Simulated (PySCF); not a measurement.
# Steps of a relaxation of [Pb(Cp)(SH)2]+

[Pb(Cp)(SH)2]+ (singlet). PySCF 2.14.0, RKS PBE0, Pb def2-SVP with ECP60, C def2-SVP, H def2-SVP, S def2-SVP; non-relativistic Hamiltonian with scalar-relativistic core potentials where named; density fitting; no spin-orbit coupling. Origin of the start: template. Columns: position (Å) and force (eV/Å). Energies are counted from the last step; some of the 60 steps are shown. Forces carry noise of the integration grid, about 0.01 to 0.03 eV/Å.

Run from Python with OMP_NUM_THREADS=4. Where DIIS fails, smearing, a level shift and second-order steps follow.
It took 6.9 min on 4 threads of Arm Neoverse V2 (shared host), from the converged density of the start.

```xyz
15
step 0  E = 2.256 eV
Pb    0.0000    0.0000   -0.0570    -0.02    0.02   -6.06
C     0.6050    1.0479    1.8990     1.05    0.49    1.13
C    -0.8096    0.8992    1.8990    -1.22    0.15    1.50
C    -1.1054   -0.4922    1.8990    -1.16    0.20    1.76
C     0.1265   -1.2034    1.8990     0.37   -0.88    0.99
C     1.1836   -0.2516    1.8990     0.98    0.02    2.00
H     1.1500    1.9919    1.9490     0.02   -0.01   -0.06
H    -1.5390    1.7092    1.9490     0.00   -0.03   -0.09
H    -2.1012   -0.9355    1.9490     0.02    0.03   -0.14
H     0.2404   -2.2874    1.9490     0.00   -0.01   -0.04
H     2.2497   -0.4782    1.9490    -0.04    0.02   -0.17
S     1.8277    0.0000   -1.6900     1.13    0.64   -0.61
H     2.0738   -1.3000   -1.9099    -0.20   -0.45    0.21
S    -1.8277    0.0000   -1.6900    -1.12   -0.64   -0.61
H    -2.0738    1.3000   -1.9099     0.20    0.45    0.20
```

```xyz
15
step 20  E = 0.270 eV
Pb   -0.2631   -0.7082   -0.4536    -0.46    0.06    0.21
C     0.8529    0.9626    2.2666     0.07    0.12    0.22
C    -0.5746    1.0762    2.0976     0.04    0.17   -0.04
C    -1.0928   -0.1835    1.8926     0.04   -0.20    0.02
C     0.0737   -1.1420    1.9064    -0.33   -0.04   -0.05
C     1.2318   -0.3653    2.1705     0.25   -0.01   -0.13
H     1.5293    1.8010    2.4678    -0.11   -0.11   -0.04
H    -1.1622    1.9956    2.1679     0.12   -0.04   -0.04
H    -2.1466   -0.4770    1.9040     0.06    0.03   -0.04
H    -0.0256   -2.2216    2.0588     0.01    0.01    0.03
H     2.2445   -0.7616    2.2291     0.04    0.03    0.08
S     1.6544    0.4888   -1.4477     0.19   -0.06   -0.19
H     1.4563   -0.2635   -2.5655     0.07    0.18    0.04
S    -2.2398   -0.5393   -1.9673     0.18    0.04   -0.15
H    -1.5384    0.3377   -2.7437    -0.16   -0.18    0.08
```

```xyz
15
step 39  E = 0.009 eV
Pb   -0.4840   -0.2498   -0.4829     0.03    0.01    0.02
C     1.0546    0.7584    2.4373     0.00   -0.04   -0.04
C    -0.2347    1.2339    2.1835     0.01    0.01    0.01
C    -1.0469    0.1397    1.7974    -0.03    0.00    0.01
C    -0.1597   -1.0760    1.8211    -0.01   -0.02   -0.01
C     1.1079   -0.6384    2.2051     0.02    0.01   -0.01
H     1.8980    1.3696    2.7577     0.04    0.03    0.01
H    -0.5697    2.2672    2.2751    -0.01    0.00    0.00
H    -2.1401    0.1085    1.8506     0.01   -0.01    0.00
H    -0.5147   -2.1103    1.7967     0.01    0.00    0.01
H     1.9864   -1.2738    2.3201     0.02    0.01   -0.01
S     1.2670    1.2949   -1.3053    -0.06    0.04    0.02
H     1.1531    0.8313   -2.5747     0.00   -0.03    0.03
S    -1.8674   -1.6451   -1.9869    -0.02    0.03   -0.06
H    -1.4498   -1.0100   -3.1114     0.00   -0.04    0.03
```

Task: Where does the relaxation end?

Result: It stopped unconverged at step 59:
```xyz
15
step 59  E = 0
Pb   -0.5860   -0.2823   -0.4630
C     1.0630    0.7808    2.3465
C    -0.2475    1.2335    2.1612
C    -1.0640    0.1200    1.8445
C    -0.1590   -1.0822    1.8446
C     1.1221   -0.6203    2.1437
H     1.9158    1.4097    2.6062
H    -0.5942    2.2625    2.2591
H    -2.1519    0.0747    1.9581
H    -0.5025   -2.1196    1.8549
H     2.0179   -1.2374    2.2184
S     1.1181    1.3495   -1.2188
H     1.3953    0.6342   -2.3359
S    -1.9196   -1.5990   -2.0882
H    -1.4075   -0.9241   -3.1478
```
